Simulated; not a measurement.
Reactions of `C[O][Al]([CH3])[SiH3]`.

Gas-phase electronic energies from the program, PBE0-D4/def2-TZVP geometries. CCSD(T)/CBS is the MP2 limit (def2-TZVPP, def2-QZVPP) plus CCSD(T) − MP2 in def2-TZVPP, frozen cores. This one scheme is used for every species. DFT in def2-TZVPP. Triplets are unrestricted, without spin–orbit coupling. Each species was taken in one conformer, which may not be the lowest.

```csv
reaction,r2SCAN-D4 (kcal/mol),PBE0-D4 (kcal/mol)
`C[O][Al]([CH3])[SiH3]` + `N[Si]1(F)CCO1` → `C[O][Al]([NH2])[SiH3]` + `C[Si]1(F)CCO1`,-5.5,-5.2
`C[O][Al]([CH3])[SiH3]` → `C[SiH2][AlH][CH2]O`,41.8,39.1
`C[O][Al]([CH3])[SiH3]` + `FBOC[SiH3]` → `C[O][Al]([CH3])[F]` + `[SiH3]BOC[SiH3]`,-1.7,-0.6
`C[O][Al]([CH3])[SiH3]` → `[CH3][Al]([SiH3])[CH2]O`,39.1,37.0
`C[O][Al]([CH3])[SiH3]` → `[CH2]` (triplet) + `[CH3][Al]([OH])[SiH3]`,85.1,89.9
`C[O][Al]([CH3])[SiH3]` + `N[SiH](O)F` → `[CH3][AlH][SiH3]` + `CO[Si](N)(O)F`,6.6,6.1
`C[O][Al]([CH3])[SiH3]` + `C=C` → `C=[CH][Al]([CH3])[SiH3]` + CH₃OH,32.5,30.4
`C[O][Al]([CH3])[SiH3]` + HCl → `C[O][Al]([CH3])[Cl]` + SiH₄,-40.3,-37.5
`C[O][Al]([CH3])[SiH3]` → `[CH3][AlH][O][SiH2]C`,-48.2,-45.1
```

Task: Give the CCSD(T)/CBS values in the same order. (Estimate.)

Result: The calculation gave: -5.5, 40.7, -3.2, 38.5, 89.6, 6.4, 31.8, -40.4, -49.9 kcal/mol.

Largest T1 diagnostic: 0.015, for `[SiH3]BOC[SiH3]`.

Wall-clock times of runs on species here: CCSD(T)/def2-TZVPP single point (21 runs), 0.25 s to 18 min each. They ran on 2 to 4 threads of various AMD EPYC, Arm Neoverse and Intel Xeon processors (where recorded), plus one NVIDIA H100 GPU for 2 of the runs. Some shared hosts and GPUs; development build.
